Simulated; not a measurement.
`O[SiH2][SiH2]O` + `CBS[SiH2]C` → `C[SiH](O)[SiH2]O` + `CBS[SiH3]`  (redistribution)

Calculated with an electronic-structure code (gas phase, PBE0-D4/def2-TZVP geometries, no zero-point term in ΔE). CCSD(T)/CBS is the MP2 limit (def2-TZVPP, def2-QZVPP) plus CCSD(T) − MP2 in def2-TZVPP, frozen cores. Functionals use def2-TZVPP. Each species was taken in one conformer, which may not be the lowest.

Question: Is it downhill or uphill in electronic energy at CCSD(T)/CBS, and by how much? (An estimate is asked.)

Answer: Computed: Nearly level: ΔE = -0.4 kJ/mol.

Question: What do these levels give: PBE-D4, r2SCAN-D4, ωB97X-V, r2SCAN, SCS-MP2/def2-TZVPP, HF/CBS(def2)? (Estimate.)

Answer: the program gave: PBE-D4 -1.4, r2SCAN-D4 -1.5, ωB97X-V -1.2, r2SCAN -1.6, SCS-MP2/def2-TZVPP -0.8, HF/CBS(def2) -2.2 kJ/mol.

Largest T1 diagnostic among the species: 0.013.

Wall-clock times of runs on species here: CCSD(T)/def2-TZVPP single point (4 runs), 99 s to 12 min each. They ran on 2 to 4 threads of Arm Neoverse V1 or Arm Neoverse V2 (where recorded). Some shared hosts; development build.
